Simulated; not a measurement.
U2+, 90 electrons, occupied as [Rn] 5f4 (the NIST ground configuration). Method: scalar-relativistic Kohn-Sham, BLYP, spin-unpolarised, spherical densities, finite nucleus; Fermi nuclear charge, rms radius 5.8571 fm; computed with a radial shooting solver on a logarithmic mesh with Libxc functionals.

Radial electron density D(r) = 4 pi r^2 rho(r):

```
   r/bohr * D(r) (the largest magnitude, 179, reaches the edge; | marks zero)
0.0005454 |  *
0.0007332 |   *
0.0009858 |      *
 0.001325 |         *
 0.001768 |             *
 0.002377 |                  *
 0.003195 |                        *
 0.004296 |                               *
 0.005776 |                                    *
 0.007765 |                                        *
  0.01044 |                                       *
  0.01392 |                                    *
  0.01872 |                                   *
  0.02517 |                                         *
  0.03384 |                                                   *
   0.0455 |                                                      *
  0.06117 |                                              *
  0.08224 |                                            *
   0.1097 |                                                    *
   0.1475 |                                              *
   0.1983 |                                *
   0.2666 |                                    *
   0.3584 |                               *
   0.4819 |               *
   0.6479 |           *
   0.8641 |        *
    1.162 |    *
    1.562 |  *
      2.1 | *
    2.823 *
    3.796 *
    5.103 *
```

D(r) has 4 maxima, at r = 0.00862, 0.0423, 0.118, 0.291 bohr, and minima at 0.0173, 0.0747, 0.210 bohr, inside which lie 1.84, 10.83, 30.21 electrons.

Time and hardware: the run behind this needed 0.18 s of wall time on one thread (processor not recorded).
